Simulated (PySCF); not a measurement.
Family: molecular n-dopants and donors. Gas-phase values, no solvent. Each species was relaxed from one start; no search for lower structures was made at this level. Strings in code marks are SMILES.

These are CAM-B3LYP-D3(BJ)/def2-SVP // B3LYP-D3(BJ)/def2-SVP run with PySCF values and carry that method's errors. All candidates: neutral, multiplicity 1. Excitations are Tamm–Dancoff values on a coarser integration grid. The basis has no diffuse functions, so Rydberg states are missing or too high.

- T1 excitation (TDA) = 2.85 eV
- HOMO = -5.82 eV
- S1 excitation (TDA) = 3.15 eV

Name which member has these values.
A. TTF `C1=CSC(=C2SC=CS2)S1`
B. dihydrodimethylphenazine `CN1c2ccccc2N(C)c2ccccc21`
C. dipyranylidene `C1=CC(=C2C=COC=C2)C=CO1`

A, TTF `C1=CSC(=C2SC=CS2)S1`. The others give dihydrodimethylphenazine `CN1c2ccccc2N(C)c2ccccc21`: 3.10 eV, -5.79 eV, 3.88 eV; dipyranylidene `C1=CC(=C2C=COC=C2)C=CO1`: 1.92 eV, -5.55 eV, 3.48 eV
